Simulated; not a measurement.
```yaml
crystal:
  periodic: [false, false, false]
  atoms:
    - {symbol: Na, position_ang: [-1.207933, -1.201257, -3.892751]}
    - {symbol: Cl, position_ang: [-1.483878, -1.477899, -1.290187]}
    - {symbol: Na, position_ang: [-1.293040, -1.289771, 1.360702]}
    - {symbol: Cl, position_ang: [-1.410534, -1.409038, 4.020594]}
    - {symbol: Cl, position_ang: [-1.412586, 1.413497, -4.018343]}
    - {symbol: Na, position_ang: [-1.291128, 1.294066, -1.358607]}
    - {symbol: Cl, position_ang: [-1.476823, 1.482835, 1.292667]}
    - {symbol: Na, position_ang: [-1.197604, 1.205061, 3.894772]}
    - {symbol: Cl, position_ang: [1.406079, -1.414253, -4.020280]}
    - {symbol: Na, position_ang: [1.288707, -1.294191, -1.360473]}
    - {symbol: Cl, position_ang: [1.478926, -1.482557, 1.290376]}
    - {symbol: Na, position_ang: [1.204144, -1.204563, 3.892898]}
    - {symbol: Na, position_ang: [1.201632, 1.200566, -3.894906]}
    - {symbol: Cl, position_ang: [1.481515, 1.477867, -1.292862]}
    - {symbol: Na, position_ang: [1.295229, 1.290088, 1.358358]}
    - {symbol: Cl, position_ang: [1.417294, 1.409538, 4.018034]}
basis:
  gaussian: {orbitals: def2-TZVP}
magnetization: {spin_polarized: true, initial_magnetization: 2}
hamiltonian: {xc: pbe0, dispersion: d4}
scf: {omitted_lower_state_checks: [starts]}
output: {orbitals: {seedname: orbitals}}
```

```sh
$ dft run in.yaml --threads 4 --pin off --events-out ev --progress --plain --max-ram 6963MiB
```

(1) Does this run fit into the memory that it is given?

Answers

(1) No. It has 552 basis functions, and the program plans for 13 GiB where 7 GiB are given.

Cost: the PBE0-D4/def2-TZVP single point behind this (16 atoms in its input) lasted 25 s of wall time on 4 threads of Arm Neoverse V2. The host was shared, and the program was a development build.
